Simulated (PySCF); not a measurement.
C3H8N, charge -1, singlet, geometry from GFN2-xTB (a state made from the parent by changing its charge) (in this run its highest filled SCF level lies above zero, so its values depend strongly on the basis, on diffuse functions most of all), atoms displaced at random by about 0.08 Å a coordinate; PBE0/6-31G, gradient by finite differences in PySCF.

PySCF was given this input:
```python
from pyscf import gto, scf, dft

mol = gto.Mole()
mol.atom = '''
    C    -1.140789    0.971464    0.406022
    C    -0.113109   -0.046321   -0.385305
    C     1.448483    0.218985    0.060244
    N    -0.267844   -1.498923   -0.271898
    H    -0.872301    2.088018    0.147514
    H    -0.870859    0.776223    1.450138
    H    -1.965114    0.603605    0.247873
    H    -0.194474    0.252845   -1.365064
    H     1.642207    1.421126   -0.373047
    H     1.552798    0.107886    1.058779
    H     2.250290   -0.268712   -0.595132
    H    -1.279151   -1.835059   -0.417787
'''
mol.basis = '6-31g'
mol.charge = -1
mol.spin = 0
mol.verbose = 4
mol.build()

mf = dft.RKS(mol)
mf.xc = 'pbe0'
mf.conv_tol = 1e-11
mf.kernel()
scan, done = mf.as_scanner(), []
scan.scf_summary = {}
def energy(d):
    c = mol.atom_coords()
    c[0, 0] += d
    e = scan(mol.set_geom_(c, unit='Bohr', inplace=False))
    done.append(scan.converged)
    return e
h = 1e-5
fd = (energy(h) - energy(-h)) / (2 * h)
print('dE/dx =', fd)
```

It wrote (shortened):

```
PySCF version 2.14.0

[INPUT] verbose = 4
[INPUT] num. atoms = 12
[INPUT] num. electrons = 34
[INPUT] charge = -1
[INPUT] spin (= nelec alpha-beta = 2S) = 0
[INPUT] symmetry False subgroup None
[INPUT] Mole.unit = angstrom
[INPUT] Symbol           X                Y                Z      unit          X                Y                Z       unit  Magmom
[INPUT]  1 C     -1.140789000000   0.971464000000   0.406022000000 AA   -2.155778775916   1.835800899874   0.767270380548 Bohr   0.0
[INPUT]  2 C     -0.113109000000  -0.046321000000  -0.385305000000 AA   -0.213745032223  -0.087534003816  -0.728120924426 Bohr   0.0
[INPUT]  3 C      1.448483000000   0.218985000000   0.060244000000 AA    2.737236166088   0.413821675388   0.113844660648 Bohr   0.0
[INPUT]  4 N     -0.267844000000  -1.498923000000  -0.271898000000 AA   -0.506151804108  -2.832553951811  -0.513812753817 Bohr   0.0
[INPUT]  5 H     -0.872301000000   2.088018000000   0.147514000000 AA   -1.648409988184   3.945782163162   0.278761059539 Bohr   0.0
[INPUT]  6 H     -0.870859000000   0.776223000000   1.450138000000 AA   -1.645685003113   1.466848881588   2.740363662825 Bohr   0.0
[INPUT]  7 H     -1.965114000000   0.603605000000   0.247873000000 AA   -3.713527263549   1.140648137418   0.468412083674 Bohr   0.0
[INPUT]  8 H     -0.194474000000   0.252845000000  -1.365064000000 AA   -0.367502598349   0.477807801966  -2.579597102503 Bohr   0.0
[INPUT]  9 H      1.642207000000   1.421126000000  -0.373047000000 AA    3.103321469844   2.685538928499  -0.704956661591 Bohr   0.0
[INPUT] 10 H      1.552798000000   0.107886000000   1.058779000000 AA    2.934362946772   0.203874992675   2.000802336441 Bohr   0.0
[INPUT] 11 H      2.250290000000  -0.268712000000  -0.595132000000 AA    4.252431800848  -0.507792086384  -1.124636487965 Bohr   0.0
[INPUT] 12 H     -1.279151000000  -1.835059000000  -0.417787000000 AA   -2.417245061964  -3.467758932418  -0.789503008404 Bohr   0.0

nuclear repulsion = 122.312778483906
number of shells = 36
number of NR pGTOs = 120
number of NR cGTOs = 52
basis = 6-31g
ecp = {}

******** <class 'pyscf.dft.rks.RKS'> ********
method = RKS
initial guess = minao
damping factor = 0
level_shift factor = 0
DIIS = <class 'pyscf.scf.diis.CDIIS'>
diis_start_cycle = 1
diis_space = 8
diis_damp = 0
SCF conv_tol = 1e-11
SCF conv_tol_grad = None
SCF max_cycles = 50
direct_scf = True
direct_scf_tol = 1e-13
XC library pyscf.dft.libxc version 7.1.2
    S. Lehtola, C. Steigemann, M. J. T. Oliveira, and M. A. L. Marques,  SoftwareX 7, 1–5 (2018)
XC functionals = pbe0
    C. Adamo and V. Barone,  J. Chem. Phys. 110, 6158 (1999)
    M. Ernzerhof and G. E. Scuseria,  J. Chem. Phys. 110, 5029 (1999)
radial grids:
    Treutler-Ahlrichs [JCP 102, 346 (1995); DOI:10.1063/1.469408] (M4) radial grids

becke partition: Becke, JCP 88, 2547 (1988); DOI:10.1063/1.454033
pruning grids: <function nwchem_prune>
grids dens level: 3
symmetrized grids: False
atomic radii adjust function: <function treutler_atomic_radii_adjust>
small_rho_cutoff = 0
Set gradient conv threshold to 3.16228e-06
Initial guess from minao.
tot grids = 134720
init E= -173.41868471305
  HOMO = -0.230557665144128  LUMO = 0.0267006469675182  gap/eV = 7.00036
cycle= 1 E= -173.30672302796  delta_E= 0.112  |g|= 0.721  |ddm|= 2.93
  HOMO = 0.266683579598928  LUMO = 0.308788993497682  gap/eV = 1.14575
cycle= 2 E= -172.417623624097  delta_E= 0.889  |g|= 1.74  |ddm|= 10.8
  HOMO = 0.0779703391489737  LUMO = 0.280062271350846  gap/eV = 5.49920
cycle= 3 E= -173.427631160822  delta_E= -1.01  |g|= 0.305  |ddm|= 10.3
  HOMO = 0.0966401176952174  LUMO = 0.255645013438608  gap/eV = 4.32674
cycle= 4 E= -173.453832784448  delta_E= -0.0262  |g|= 0.0863  |ddm|= 0.644
  HOMO = 0.0999024904824202  LUMO = 0.26027538842548  gap/eV = 4.36397
cycle= 5 E= -173.456015173117  delta_E= -0.00218  |g|= 0.015  |ddm|= 0.161
  HOMO = 0.0977005174291783  LUMO = 0.262852654217519  gap/eV = 4.49402
cycle= 6 E= -173.456103515073  delta_E= -8.83e-05  |g|= 0.004  |ddm|= 0.0494
  HOMO = 0.0974456981441558  LUMO = 0.263034701381751  gap/eV = 4.50591
cycle= 7 E= -173.456107900528  delta_E= -4.39e-06  |g|= 0.00181  |ddm|= 0.00942
  HOMO = 0.0974106581133465  LUMO = 0.262938283569158  gap/eV = 4.50424
cycle= 8 E= -173.456108963054  delta_E= -1.06e-06  |g|= 0.000148  |ddm|= 0.00406
  HOMO = 0.097443408092468  LUMO = 0.262936479896942  gap/eV = 4.50330
cycle= 9 E= -173.456108993749  delta_E= -3.07e-08  |g|= 4.97e-05  |ddm|= 0.00178
  HOMO = 0.0974507008666181  LUMO = 0.262937600126669  gap/eV = 4.50313
cycle= 10 E= -173.456108995009  delta_E= -1.26e-09  |g|= 2.74e-05  |ddm|= 0.000302
  HOMO = 0.0974515091295316  LUMO = 0.262937562705616  gap/eV = 4.50310
cycle= 11 E= -173.456108995241  delta_E= -2.31e-10  |g|= 6.57e-06  |ddm|= 7.48e-05
  HOMO = 0.097451764500845  LUMO = 0.262937538723821  gap/eV = 4.50310
cycle= 12 E= -173.456108995258  delta_E= -1.68e-11  |g|= 1.28e-06  |ddm|= 2.6e-05
  HOMO = 0.0974520619223016  LUMO = 0.262937455035911  gap/eV = 4.50309
cycle= 13 E= -173.456108995258  delta_E= -4.55e-13  |g|= 5.39e-07  |ddm|= 6.52e-06
  HOMO = 0.0974519279178099  LUMO = 0.262937530705917  gap/eV = 4.50309
Extra cycle  E= -173.456108995258  delta_E= 1.14e-13  |g|= 8.09e-07  |ddm|= 2.61e-06
converged SCF energy = -173.456108995258
Create scanner for <class 'pyscf.dft.rks.RKS'>

WARN: Mole.unit (angstrom) is changed to Bohr

New geometry
   1 C     -1.140783708228   0.971464000000   0.406022000000 AA   -2.155768775916   1.835800899874   0.767270380548 Bohr
   2 C     -0.113109000000  -0.046321000000  -0.385305000000 AA   -0.213745032223  -0.087534003816  -0.728120924426 Bohr
   3 C      1.448483000000   0.218985000000   0.060244000000 AA    2.737236166088   0.413821675388   0.113844660648 Bohr
   4 N     -0.267844000000  -1.498923000000  -0.271898000000 AA   -0.506151804108  -2.832553951811  -0.513812753817 Bohr
   5 H     -0.872301000000   2.088018000000   0.147514000000 AA   -1.648409988184   3.945782163162   0.278761059539 Bohr
   6 H     -0.870859000000   0.776223000000   1.450138000000 AA   -1.645685003113   1.466848881588   2.740363662825 Bohr
   7 H     -1.965114000000   0.603605000000   0.247873000000 AA   -3.713527263549   1.140648137418   0.468412083674 Bohr
   8 H     -0.194474000000   0.252845000000  -1.365064000000 AA   -0.367502598349   0.477807801966  -2.579597102503 Bohr
   9 H      1.642207000000   1.421126000000  -0.373047000000 AA    3.103321469844   2.685538928499  -0.704956661591 Bohr
  10 H      1.552798000000   0.107886000000   1.058779000000 AA    2.934362946772   0.203874992675   2.000802336441 Bohr
  11 H      2.250290000000  -0.268712000000  -0.595132000000 AA    4.252431800848  -0.507792086384  -1.124636487965 Bohr
  12 H     -1.279151000000  -1.835059000000  -0.417787000000 AA   -2.417245061964  -3.467758932418  -0.789503008404 Bohr

******** <class 'pyscf.scf.hf.RKS_Scanner'> ********
method = RKS_Scanner
initial guess = minao
damping factor = 0
level_shift factor = 0
DIIS = <class 'pyscf.scf.diis.CDIIS'>
diis_start_cycle = 1
diis_space = 8
diis_damp = 0
SCF conv_tol = 1e-11
SCF conv_tol_grad = None
SCF max_cycles = 50
direct_scf = True
direct_scf_tol = 1e-13
XC library pyscf.dft.libxc version 7.1.2
    S. Lehtola, C. Steigemann, M. J. T. Oliveira, and M. A. L. Marques,  SoftwareX 7, 1–5 (2018)
XC functionals = pbe0
    C. Adamo and V. Barone,  J. Chem. Phys. 110, 6158 (1999)
    M. Ernzerhof and G. E. Scuseria,  J. Chem. Phys. 110, 5029 (1999)
radial grids:
    Treutler-Ahlrichs [JCP 102, 346 (1995); DOI:10.1063/1.469408] (M4) radial grids

becke partition: Becke, JCP 88, 2547 (1988); DOI:10.1063/1.454033
pruning grids: <function nwchem_prune>
grids dens level: 3
symmetrized grids: False
atomic radii adjust function: <function treutler_atomic_radii_adjust>
small_rho_cutoff = 0
Set gradient conv threshold to 3.16228e-06
tot grids = 134720
init E= -173.456111364708
  HOMO = 0.0974521951805243  LUMO = 0.262937771124941  gap/eV = 4.50309
cycle= 1 E= -173.456111328646  delta_E= 3.61e-08  |g|= 1.91e-06  |ddm|= 1.35e-05
  HOMO = 0.0974518553398998  LUMO = 0.262937594450857  gap/eV = 4.50310
cycle= 2 E= -173.456111328647  delta_E= -3.41e-13  |g|= 1.5e-06  |ddm|= 5.78e-06
  HOMO = 0.0974522537189377  LUMO = 0.262937665598515  gap/eV = 4.50309
Extra cycle  E= -173.456111328647  delta_E= -1.14e-13  |g|= 1.77e-06  |ddm|= 4.5e-06
converged SCF energy = -173.456111328647

WARN: Mole.unit (angstrom) is changed to Bohr

New geometry
   1 C     -1.140794291772   0.971464000000   0.406022000000 AA   -2.155788775916   1.835800899874   0.767270380548 Bohr
   2 C     -0.113109000000  -0.046321000000  -0.385305000000 AA   -0.213745032223  -0.087534003816  -0.728120924426 Bohr
   3 C      1.448483000000   0.218985000000   0.060244000000 AA    2.737236166088   0.413821675388   0.113844660648 Bohr
   4 N     -0.267844000000  -1.498923000000  -0.271898000000 AA   -0.506151804108  -2.832553951811  -0.513812753817 Bohr
   5 H     -0.872301000000   2.088018000000   0.147514000000 AA   -1.648409988184   3.945782163162   0.278761059539 Bohr
   6 H     -0.870859000000   0.776223000000   1.450138000000 AA   -1.645685003113   1.466848881588   2.740363662825 Bohr
   7 H     -1.965114000000   0.603605000000   0.247873000000 AA   -3.713527263549   1.140648137418   0.468412083674 Bohr
   8 H     -0.194474000000   0.252845000000  -1.365064000000 AA   -0.367502598349   0.477807801966  -2.579597102503 Bohr
   9 H      1.642207000000   1.421126000000  -0.373047000000 AA    3.103321469844   2.685538928499  -0.704956661591 Bohr
  10 H      1.552798000000   0.107886000000   1.058779000000 AA    2.934362946772   0.203874992675   2.000802336441 Bohr
  11 H      2.250290000000  -0.268712000000  -0.595132000000 AA    4.252431800848  -0.507792086384  -1.124636487965 Bohr
  12 H     -1.279151000000  -1.835059000000  -0.417787000000 AA   -2.417245061964  -3.467758932418  -0.789503008404 Bohr

******** <class 'pyscf.scf.hf.RKS_Scanner'> ********
method = RKS_Scanner
initial guess = minao
damping factor = 0
level_shift factor = 0
DIIS = <class 'pyscf.scf.diis.CDIIS'>
diis_start_cycle = 1
diis_space = 8
diis_damp = 0
SCF conv_tol = 1e-11
SCF conv_tol_grad = None
SCF max_cycles = 50
direct_scf = True
direct_scf_tol = 1e-13
XC library pyscf.dft.libxc version 7.1.2
    S. Lehtola, C. Steigemann, M. J. T. Oliveira, and M. A. L. Marques,  SoftwareX 7, 1–5 (2018)
XC functionals = pbe0
    C. Adamo and V. Barone,  J. Chem. Phys. 110, 6158 (1999)
    M. Ernzerhof and G. E. Scuseria,  J. Chem. Phys. 110, 5029 (1999)
radial grids:
    Treutler-Ahlrichs [JCP 102, 346 (1995); DOI:10.1063/1.469408] (M4) radial grids

becke partition: Becke, JCP 88, 2547 (1988); DOI:10.1063/1.454033
pruning grids: <function nwchem_prune>
grids dens level: 3
symmetrized grids: False
atomic radii adjust function: <function treutler_atomic_radii_adjust>
small_rho_cutoff = 0
Set gradient conv threshold to 3.16228e-06
tot grids = 134720
init E= -173.456106589698
  HOMO = 0.0974516385839774  LUMO = 0.262937010414018  gap/eV = 4.50309
cycle= 1 E= -173.456106661763  delta_E= -7.21e-08  |g|= 5.09e-06  |ddm|= 2.69e-05
  HOMO = 0.0974522790988981  LUMO = 0.262937515011772  gap/eV = 4.50308
cycle= 2 E= -173.456106661766  delta_E= -2.84e-12  |g|= 4.86e-06  |ddm|= 1.48e-05
  HOMO = 0.0974520211578931  LUMO = 0.262937364276946  gap/eV = 4.50309
cycle= 3 E= -173.456106661771  delta_E= -5.29e-12  |g|= 8.06e-07  |ddm|= 6.42e-06
  HOMO = 0.0974519748621236  LUMO = 0.262937317994465  gap/eV = 4.50309
Extra cycle  E= -173.456106661771  delta_E= 6.25e-13  |g|= 1.07e-06  |ddm|= 2.5e-06
converged SCF energy = -173.456106661771
dE/dx = -0.23334379335437913
```
